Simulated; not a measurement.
Spin polarisation of the 6d4 shell in Hs3+. Start: [Rn] 5f14 6d(up 2, down 2) 7s(up 0.5, down 0.5); electrons of 6d are moved from spin down to spin up, other shells keep equal spins. All-electron calculation, scalar-relativistic Kohn-Sham, PBE, spin-polarised, spherical densities, finite nucleus; Fermi nuclear charge, rms radius of each element as measured or else 0.836 A^(1/3) + 0.57 fm. Program: a radial shooting solver on a logarithmic mesh with Libxc functionals.

moment (Bohr magnetons),E - E(0) (eV),e(6d up) (eV),e(6d down) (eV),7s down minus up (eV)
0,0.000,-34.036,-34.036,0.000
1,-0.176,-34.372,-33.666,0.586
2,-0.706,-34.677,-33.261,1.176
3,-1.592,-34.951,-32.820,1.769
4,-2.836,-35.195,-32.348,2.356

At moment 4 the spin-polarisation energy is -2.836 eV and the 6d exchange splitting 2.847 eV, that is 0.712 eV per Bohr magneton; E = -I m^2/4 would give I = 0.709 eV.

Cost: 5 timed runs behind this took 0.39 to 0.4 s of wall time each (median 0.4 s), on one thread (processor not recorded).
